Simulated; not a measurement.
Ru II, configuration [Kr] 4d5 5d2 (not the ground configuration).

Calculated with a radial shooting solver on a logarithmic mesh with Libxc functionals: Dirac Kohn-Sham, OLYP, spin-unpolarised, spherical densities, finite nucleus; open shells fill j = l - 1/2 first; Fermi nuclear charge, rms radius 4.4809 fm.

Energy parts (Ry):
part                        energy
total                  -9063.90285
kinetic                 9432.11829
electron-nucleus      -21857.98670
Hartree                 3631.56472
exchange-correlation    -269.59916

Orbitals (lengths in bohr, moments of r in powers of bohr):
orbital  occ.  eigenvalue (Ry)   <1/r>      <r>
1s1/2       2        -1613.016   45.87  0.03344
2s1/2       2        -233.5598   10.49   0.1453
2p1/2       2        -215.9754   10.47   0.1236
2p3/2       4        -206.3555   9.921   0.1284
3s1/2       2        -42.57008   3.628   0.4021
3p1/2       2        -35.74686   3.530   0.3952
3p3/2       4        -34.11087   3.397   0.4059
3d3/2       4        -22.04673   3.222   0.3813
3d5/2       6        -21.72702   3.187   0.3848
4s1/2       2         -7.27471   1.359    1.011
4p1/2       2         -5.22404   1.244    1.090
4p3/2       4         -4.96844   1.205    1.118
4d3/2       4         -1.88150  0.9237    1.433
4d5/2       1         -1.85102  0.9146    1.445
5d3/2       2         -0.36663  0.2438    5.117
5d5/2       0         -0.36460  0.2429    5.140

The highest occupied level is 5d3/2 at -4.988 eV. Summed over all electrons, <r^2> = 85.33 bohr^2, which gives a Langevin (diamagnetic) susceptibility term of -67.6 x 10^-6 cm^3/mol. The electron density at the nucleus is 1.1e+05 e/bohr^3. The density falls to 0.001 e/bohr^3 at r = 5.66 bohr.

Timing: the run behind this took 0.17 s (wall time) on one thread (processor not recorded).
